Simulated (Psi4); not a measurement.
Input for Psi4:
```
memory 2 GB

molecule mol {
-1 1
  O     1.133934   -0.595474    0.060069
  C    -0.172049    0.046248   -0.010546
  O    -0.117490    1.273465    0.033117
  O    -1.108087   -0.728969   -0.101257
  H     1.765446    0.130336    0.127853
}

set basis aug-cc-pvdz
set reference rks

energy('wb97x-v')
print_variables()
```

Problem. What does this run give for the number of basis functions, nuclear repulsion energy, total energy?

Solution. 
The number of basis functions is 101. The nuclear repulsion energy is 113.5196 Eh and the total energy is -264.4183 Eh.
